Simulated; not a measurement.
Basis sets compared for cis-PdI2(PEt3)2 (C12H30I2P2Pd). Charge 0, multiplicity 1. Geometry PBE-D4/def2-SVP. The program on 4 threads of AMD EPYC 7R13 on a shared host and a share (37 GiB) of an NVIDIA H100 80GB HBM3; times are rough, and most runs start from earlier orbitals.

Cartesian coordinates in Å:
```
C 0.168 -1.332 -3.275
C -0.707 -0.386 -4.094
C 1.269 0.762 -1.631
C 2.515 0.770 -2.520
C 1.600 -2.055 -0.846
C 0.991 -3.362 -0.334
C -1.750 0.672 3.004
C -1.903 -0.704 3.649
C 0.901 0.148 2.006
C 1.474 0.901 3.208
C -0.616 2.467 1.012
C -1.779 3.028 0.192
I -4.132 -0.167 0.568
I -2.676 -2.693 -1.735
P 0.338 -0.850 -1.491
P -0.795 0.659 1.414
Pd -1.630 -0.685 -0.279
H 1.198 -1.402 -3.685
H -0.268 -2.351 -3.268
H -0.304 0.647 -4.124
H -0.781 -0.744 -5.140
H -1.734 -0.349 -3.679
H 1.532 1.068 -0.599
H 0.522 1.505 -1.982
H 3.258 0.009 -2.205
H 2.268 0.581 -3.584
H 3.016 1.758 -2.473
H 2.333 -2.242 -1.659
H 2.152 -1.535 -0.035
H 0.418 -3.888 -1.124
H 1.785 -4.042 0.035
H 0.275 -3.172 0.492
H -1.235 1.390 3.678
H -2.744 1.091 2.750
H -0.927 -1.158 3.918
H -2.500 -0.625 4.579
H -2.435 -1.395 2.967
H 1.582 0.238 1.136
H 0.826 -0.941 2.214
H 1.527 1.994 3.028
H 0.875 0.738 4.125
H 2.505 0.554 3.425
H -0.497 3.014 1.972
H 0.342 2.580 0.463
H -2.749 2.910 0.715
H -1.623 4.106 -0.016
H -1.881 2.491 -0.773
```

In the def2 sets I, Pd take a core potential; there is no spin–orbit coupling. Single mean-field runs in def2-SVP, def2-TZVP are fitted with def2-universal-jkfit. Another isomer (singlet) lies 0.56 eV lower at PBE0-D4/def2-TZVP; other spin states weren't run for this one.

Binding counts from free atoms (C triplet, I doublet, P quartet, Pd singlet, H doublet) in the same basis, without a counterpoise term.

```
           level  functions  energy (Eh)  HOMO (eV)  LUMO (eV)  binding per atom (eV)  wall time
 PBE-D4/def2-SVP        437   -1880.0234      -4.35      -2.77                   4.00        6 s
PBE0-D4/def2-SVP        437   -1880.2032      -5.37      -2.13                   3.95       12 s
```

Question: Estimate the rows for PBE-D4/def2-TZVP (with forces), PBE0-D4/def2-TZVP.

Answer: 
| level | functions | energy (Eh) | HOMO (eV) | LUMO (eV) | binding per atom (eV) | wall time |
| --- | --- | --- | --- | --- | --- | --- |
| PBE-D4/def2-TZVP (with forces) | 766 | -1880.8307 | -4.51 | -2.87 | 3.98 | 9.5 s |
| PBE0-D4/def2-TZVP | 766 | -1880.9905 | -5.48 | -2.19 | 3.93 | 15 s |
